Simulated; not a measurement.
Cost and result for the atomization energy of C3H8BClFN, SMILES `CC(C)NB(F)Cl` (15 atoms, 14 bonds).

```json
{"atom": "C1", "x (Å)": "-1.4003", "y (Å)": "-0.6314", "z (Å)": "0.3590"}
{"atom": "C2", "x (Å)": "-0.1974", "y (Å)": "-0.3752", "z (Å)": "-0.5362"}
{"atom": "C3", "x (Å)": "-0.2575", "y (Å)": "0.9931", "z (Å)": "-1.1984"}
{"atom": "N4", "x (Å)": "1.0665", "y (Å)": "-0.5860", "z (Å)": "0.1714"}
{"atom": "B5", "x (Å)": "1.6296", "y (Å)": "0.0627", "z (Å)": "1.2611"}
{"atom": "F6", "x (Å)": "2.8184", "y (Å)": "-0.3418", "z (Å)": "1.7115"}
{"atom": "Cl7", "x (Å)": "0.8771", "y (Å)": "1.4138", "z (Å)": "2.1184"}
{"atom": "H8", "x (Å)": "-1.4494", "y (Å)": "0.1003", "z (Å)": "1.1671"}
{"atom": "H9", "x (Å)": "-1.3485", "y (Å)": "-1.6280", "z (Å)": "0.8017"}
{"atom": "H10", "x (Å)": "-2.3238", "y (Å)": "-0.5596", "z (Å)": "-0.2201"}
{"atom": "H11", "x (Å)": "-0.2125", "y (Å)": "-1.1270", "z (Å)": "-1.3315"}
{"atom": "H12", "x (Å)": "-1.1677", "y (Å)": "1.0835", "z (Å)": "-1.7956"}
{"atom": "H13", "x (Å)": "-0.2617", "y (Å)": "1.7890", "z (Å)": "-0.4518"}
{"atom": "H14", "x (Å)": "0.6014", "y (Å)": "1.1436", "z (Å)": "-1.8552"}
{"atom": "H15", "x (Å)": "1.6260", "y (Å)": "-1.3368", "z (Å)": "-0.2014"}
```

The species carries charge 0 and has multiplicity 1. All single points use the PBE0-D4/def2-TZVP geometry. It is one conformer, not always the lowest. Program: an electronic-structure code. All runs use 2 threads of an AMD EPYC 7R13 on a shared host and a share of an NVIDIA H100 80 GB. Times are those of one run each, without the atoms' runs, and a repeat can differ threefold. Electronic energies, without spin–orbit coupling; frozen cores. CCSD(T)/CBS adds CCSD(T) − MP2 in def2-TZVPP to the MP2 limit, and its time is that of the two runs behind it. T1 = 0.010. B3LYP takes the VWN-RPA correlation (the form of Gaussian; ORCA's B3LYP/G).

CCSD(T)/CBS is a level of theory with its own doubt, some kJ/mol a heavy atom from the limit and from the frozen cores, so smaller differences don't rank the functionals.

```csv
level,functions,wall time,atomization (kcal/mol),difference from CCSD(T)/CBS,per bond
B2PLYP/def2-TZVPP,340,2.9 s,1438.0,-10.8,-0.8
PBE-D4/def2-TZVPP (with forces),340,3.3 s,1485.5,36.7,2.6
ωB97M-V/def2-TZVPP (with forces),340,3.9 s,1458.4,9.6,0.7
PBE0-D4/def2-TZVPP,340,4 s,1462.0,13.2,0.9
r2SCAN-D4/def2-TZVPP (with forces),340,4.6 s,1456.5,7.7,0.5
MP2/def2-QZVPP,652,4.6 s,1463.5,14.7,1.0
B3LYP-D4/def2-TZVPP (with forces),340,4.7 s,1452.6,3.8,0.3
ωB97X-V/def2-TZVPP,340,4.8 s,1454.6,5.8,0.4
CCSD(T)/def2-TZVPP,340,8 s,1414.9,-33.9,-2.4
CCSD(T)/CBS(def2),–,13 s,1448.8,0.0,0.0
```

From PBE to PBE0 (25 % exact exchange), in def2-TZVPP and without D4, the atomization energy moves by −22.2 kcal/mol: exact exchange takes away binding that semilocal exchange gives to molecules. The D4 term adds +13.3 kcal/mol with B3LYP and +7.1 kcal/mol with PBE0; it sums over pairs of atoms, weighted by their polarisabilities, and B3LYP, whose exchange is more repulsive, gets the larger term. In def2-TZVPP, CCSD(T) changes the Hartree–Fock value by +332.4 kcal/mol (the triples alone add +20.5 kcal/mol) and MP2 changes it by +361.1 kcal/mol; breaking electron pairs costs correlation energy, which Hartree–Fock lacks.
